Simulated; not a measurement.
A nudged elastic band was laid between two geometries of C2H7ClSSi (12 atoms, charge 0, multiplicity 1).

Level of theory: UKS B3LYP-D4/6-31G*.

- movable images: 7
- climbing image: yes
- spring: 5.0 eV/Å²
- optimiser: quadratic models (default)
- start path: through a guess of the saddle point
- force threshold: 0.03 eV/Å
- iteration limit: 60
- end points: relaxed

Initial state:

```xyz
12
Properties=species:S:1:pos:R:3
C -0.599 0.289 1.523
C 0.763 0.441 0.855
S 1.259 -1.006 -0.202
Si -0.022 -0.776 -1.885
Cl 0.270 1.051 -2.852
H -0.791 1.151 2.174
H -0.640 -0.619 2.132
H -1.408 0.241 0.788
H 1.560 0.503 1.602
H 0.817 1.346 0.244
H -1.461 -0.802 -1.533
H 0.328 -1.874 -2.812
```

Final state:

```xyz
12
Properties=species:S:1:pos:R:3
C -0.729 0.427 1.326
C 0.686 0.321 0.774
S 0.929 -1.054 -0.441
Si -0.734 -0.438 -2.246
Cl 0.459 1.332 -2.700
H -0.789 1.288 2.000
H -1.005 -0.468 1.896
H -1.461 0.565 0.524
H 1.427 0.172 1.563
H 0.967 1.211 0.204
H 0.247 -2.004 0.239
H 0.080 -1.407 -3.105
```

Question: Which bonds break or form, and what moves?

Answer: Bonds broken: Si4–H11. Bonds formed: S3–H11.

Question: What energy profile does the band end with?

Answer: The run converged. The highest image is number 4 of 0 to 8, 2.71 eV above the first end and 0.91 eV above the last; the last end lies 1.80 eV above the first. Neighbouring images differ by up to 1.3 eV, so the band resolves the path poorly. A vibrational analysis at the climbing image gives one clearly imaginary mode, 1009i cm⁻¹: a first-order saddle point. The orbitals stay closed-shell, which can raise the energy where a bond breaks towards radicals; this wasn't checked here.

```
image  path coordinate (Å)  energy (eV)  Si4–H11 (Å)  S3–H11 (Å)
    0                 0.00         0.00         1.48        3.03
    1                 0.47         0.04         1.48        2.94
    2                 0.93         0.45         1.47        2.59
    3                 1.40         1.79         1.48        2.12
    4                 1.86         2.71         1.63        1.69
    5                 2.60         2.15         2.42        1.35
    6                 3.33         1.87         2.99        1.35
    7                 4.07         1.82         3.08        1.35
    8                 4.80         1.80         3.10        1.35
```

Question: What is the geometry of the highest image?

Answer: 
```xyz
12
Properties=species:S:1:pos:R:3
C -0.640 0.336 1.627
C 0.604 0.335 0.745
S 0.828 -1.231 -0.221
Si -0.313 -0.596 -2.339
Cl 0.634 1.215 -2.846
H -0.683 1.264 2.209
H -0.634 -0.508 2.324
H -1.554 0.274 1.027
H 1.515 0.407 1.346
H 0.611 1.178 0.050
H -0.733 -1.054 -0.835
H 0.440 -1.675 -3.053
```

Run time: 5.5 min on 2 threads of AMD EPYC 9R45 96-Core Processor (Zen 5), on a shared host, peak memory 0.4 GiB.
